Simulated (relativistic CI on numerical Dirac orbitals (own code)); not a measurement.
**Electric-dipole transitions in Ds LXXXVIII**

Method of calculation: Dirac-Coulomb-Breit CI, separate exchange-only KLI orbitals for each configuration, model QED (radiative potential, 1s self-energy scaled to tabulated hydrogen-like ionisation energies), unscaled Slater integrals (own radial code, finite nucleus).

Configurations in the expansion (outside the closed core [Ne]): 3s2 3p6 3d5, 3s2 3p5 3d6, 3s2 3p4 3d7, 3s 3p6 3d6, 3p6 3d7, 3s 3p5 3d7, 3s2 3p6 3d4 4s, 3s2 3p6 3d4 4p, 3s2 3p4 3d6 4s, 3s2 3p5 3d5 4s, 3s2 3p6 3d4 4f, 3s2 3p6 3d3 4s2, 3s2 3p6 3d4 5s, 3p6 3d6 4s, 3p6 3d5 4s2. Levels of other configurations are missing.

| λ vac (Å) | Lower | Upper | A (s⁻¹) | E lower (10³ cm⁻¹) | E upper (10³ cm⁻¹) |
| --- | --- | --- | --- | --- | --- |
| 11.429 | 3s2 3p6 3d5 2G_7/2 [8] | 3s2 3p5 3d6 2F°_5/2 [87] | 6.38e+12 | 3862.3 | 12612.3 |
| 11.454 | 3s2 3p6 3d5 4P_5/2 [2] | 3s2 3p5 3d6 4D°_3/2 [76] | 7.33e+12 | 3519.9 | 12250.6 |
| 11.461 | 3s2 3p6 3d5 6S_5/2 [11] | 3s2 3p5 3d6 6P°_3/2 [118] | 7.84e+12 | 7162.1 | 15887.6 |
| 11.463 | 3s2 3p6 3d5 2H_11/2 [3] | 3s2 3p5 3d6 2G°_9/2 [81] | 7.84e+12 | 3636.6 | 12360.6 |
| 11.478 | 3s2 3p6 3d5 4G_7/2 [4] | 3s2 3p5 3d6 2D°_5/2 [82] | 9.34e+12 | 3649.3 | 12361.9 |
| 11.495 | 3s2 3p6 3d5 2G_9/2 [6] | 3s2 3p5 3d6 2F°_7/2 [83] | 1.09e+13 | 3740.1 | 12439.6 |
| 11.497 | 3s2 3p6 3d5 4G_11/2 [12] | 3s2 3p5 3d6 2H°_9/2 [121] | 8.02e+12 | 7249.0 | 15946.7 |
| 11.508 | 3s2 3p6 3d5 4D_7/2 [13] | 3s2 3p5 3d6 4F°_5/2 [124] | 7.37e+12 | 7274.7 | 15964.7 |
| 11.523 | 3s2 3p6 3d5 2D_5/2 [7] | 3s2 3p5 3d6 2D°_3/2 [85] | 8.50e+12 | 3810.2 | 12488.5 |
| 11.533 | 3s2 3p6 3d5 2I_13/2 [15] | 3s2 3p5 3d6 2H°_11/2 [123] | 1.08e+13 | 7290.5 | 15961.0 |
| 11.547 | 3s2 3p6 3d5 2D_5/2 [1] | 3s2 3p5 3d6 2P°_3/2 [36] | 1.01e+13 | 0.0 | 8660.1 |
| 11.547 | 3s2 3p6 3d5 4G_9/2 [14] | 3s2 3p5 3d6 2F°_7/2 [122] | 7.67e+12 | 7287.1 | 15947.2 |
| 11.567 | 3s2 3p6 3d5 2D_5/2 [1] | 3s2 3p5 3d6 2D°_5/2 [35] | 1.20e+13 | 0.0 | 8645.6 |
| 11.581 | 3s2 3p5 3d6 4F°_9/2 [29] | 3s2 3p4 3d7 4F_9/2 [148] | 5.37e+12 | 8030.0 | 16664.9 |
| 11.600 | 3s2 3p6 3d5 2G_9/2 [6] | 3s2 3p5 3d6 2G°_9/2 [81] | 3.14e+12 | 3740.1 | 12360.6 |
| 11.602 | 3s2 3p6 3d5 2G_9/2 [25] | 3s2 3p5 3d6 2F°_7/2 [138] | 9.22e+12 | 7742.9 | 16362.3 |
| 11.623 | 3s2 3p6 3d5 2G_7/2 [8] | 3s2 3p5 3d6 2F°_5/2 [84] | 3.16e+12 | 3862.3 | 12466.3 |
| 11.680 | 3s2 3p6 3d5 4P_5/2 [2] | 3s2 3p5 3d6 2F°_5/2 [67] | 3.82e+12 | 3519.9 | 12081.8 |
| 11.682 | 3s2 3p6 3d5 2H_11/2 [38] | 3s2 3p5 3d6 2G°_9/2 [165] | 9.70e+12 | 11063.7 | 19623.6 |
| 11.693 | 3s2 3p6 3d5 4G_7/2 [4] | 3s2 3p5 3d6 2F°_7/2 [75] | 2.52e+12 | 3649.3 | 12201.7 |
| 11.693 | 3s2 3p6 3d5 2H_11/2 [3] | 3s2 3p5 3d6 2G°_9/2 [73] | 2.97e+12 | 3636.6 | 12188.5 |
| 11.714 | 3s2 3p5 3d6 2D°_5/2 [35] | 3s2 3p4 3d7 2D_5/2 [155] | 1.82e+13 | 8645.6 | 17182.6 |
| 11.718 | 3s2 3p6 3d5 2H_11/2 [3] | 3s2 3p5 3d6 2H°_11/2 [72] | 9.10e+12 | 3636.6 | 12170.5 |
| 11.741 | 3s2 3p6 3d5 2G_9/2 [41] | 3s2 3p5 3d6 2F°_7/2 [167] | 8.69e+12 | 11173.0 | 19690.1 |
| 11.742 | 3s2 3p5 3d6 4G°_11/2 [26] | 3s2 3p4 3d7 4G_11/2 [140] | 7.12e+12 | 7888.0 | 16404.5 |
| 11.825 | 3s2 3p6 3d5 2D_3/2 [10] | 3s2 3p5 3d6 2F°_5/2 [87] | 4.78e+12 | 4155.7 | 12612.3 |
| 11.837 | 3s2 3p6 3d5 2G_9/2 [6] | 3s2 3p5 3d6 2G°_9/2 [73] | 5.11e+12 | 3740.1 | 12188.5 |
| 11.850 | 3s2 3p6 3d5 4G_7/2 [4] | 3s2 3p5 3d6 2F°_7/2 [68] | 3.25e+12 | 3649.3 | 12087.9 |
| 11.866 | 3s2 3p6 3d5 2G_7/2 [8] | 3s2 3p5 3d6 2G°_9/2 [78] | 2.02e+12 | 3862.3 | 12289.7 |
| 11.877 | 3s2 3p6 3d5 2D_3/2 [10] | 3s2 3p5 3d6 2D°_3/2 [86] | 5.17e+12 | 4155.7 | 12575.5 |
| 11.901 | 3s2 3p6 3d5 2G_7/2 [8] | 3s2 3p5 3d6 2G°_7/2 [77] | 5.21e+12 | 3862.3 | 12264.8 |
| 11.917 | 3s2 3p6 3d5 2D_5/2 [7] | 3s2 3p5 3d6 2F°_7/2 [75] | 2.40e+12 | 3810.2 | 12201.7 |
| 11.927 | 3s2 3p6 3d5 4P_5/2 [2] | 3s2 3p5 3d6 4D°_5/2 [61] | 2.88e+12 | 3519.9 | 11904.2 |
| 11.944 | 3s2 3p6 3d5 2H_9/2 [19] | 3s2 3p5 3d6 4F°_9/2 [113] | 4.73e+12 | 7461.5 | 15833.8 |
| 11.950 | 3s2 3p6 3d5 2D_5/2 [1] | 3s2 3p5 3d6 2F°_7/2 [33] | 3.44e+12 | 0.0 | 8367.9 |
| 11.971 | 3s2 3p6 3d5 2G_9/2 [25] | 3s2 3p5 3d6 2G°_9/2 [130] | 5.23e+12 | 7742.9 | 16096.3 |
| 12.027 | 3s2 3p6 3d5 4G_9/2 [14] | 3s2 3p5 3d6 2G°_9/2 [109] | 3.13e+12 | 7287.1 | 15602.1 |
| 12.030 | 3s2 3p6 3d5 4G_11/2 [12] | 3s2 3p5 3d6 4G°_11/2 [106] | 4.83e+12 | 7249.0 | 15561.6 |
| 12.038 | 3s2 3p6 3d5 4D_7/2 [13] | 3s2 3p5 3d6 4D°_7/2 [107] | 3.53e+12 | 7274.7 | 15581.9 |
| 12.042 | 3s2 3p6 3d5 2I_13/2 [15] | 3s2 3p5 3d6 2I°_13/2 [108] | 5.27e+12 | 7290.5 | 15594.8 |
| 12.050 | 3s2 3p5 3d6 4D°_7/2 [31] | 3s2 3p4 3d7 4F_9/2 [139] | 4.30e+12 | 8089.5 | 16388.4 |
| 12.325 | 3s2 3p6 3d5 4P_5/2 [2] | 3s2 3p5 3d6 4F°_7/2 [52] | 1.22e+12 | 3519.9 | 11633.2 |
| 12.371 | 3s2 3p6 3d5 2H_11/2 [3] | 3s2 3p5 3d6 2I°_13/2 [55] | 1.44e+12 | 3636.6 | 11720.0 |
| 12.486 | 3s2 3p6 3d5 2G_9/2 [6] | 3s2 3p5 3d6 4G°_11/2 [56] | 1.56e+12 | 3740.1 | 11749.1 |
| 12.502 | 3s2 3p6 3d5 4G_7/2 [4] | 3s2 3p5 3d6 6D°_9/2 [53] | 1.40e+12 | 3649.3 | 11647.8 |

Terms are leading LS components. Brackets give the number of a level in order of energy, since labels repeat. The list gives strong lines, with weight on those to low levels, without lines whose two gauges differ by over a factor of 2.5, among the lowest 200 of 2819 levels, so that lines to higher ones, which can be the strongest, are missing. Levels whose partners in the same complex of configurations lie outside the list can be far off, and so can their lines. Rates are taken at the computed energies, electric ones in the length gauge.

At this charge energies of transitions that change n are usually good to better than 1 %, and those within a shell (Δn = 0) to a few per cent.

LS names give the leading component of a level, which can be under half, so a name can repeat, a term be missing and a line seem to break the LS rules.

Cost: the run behind this needed 1.8 s on one thread (processor not recorded).
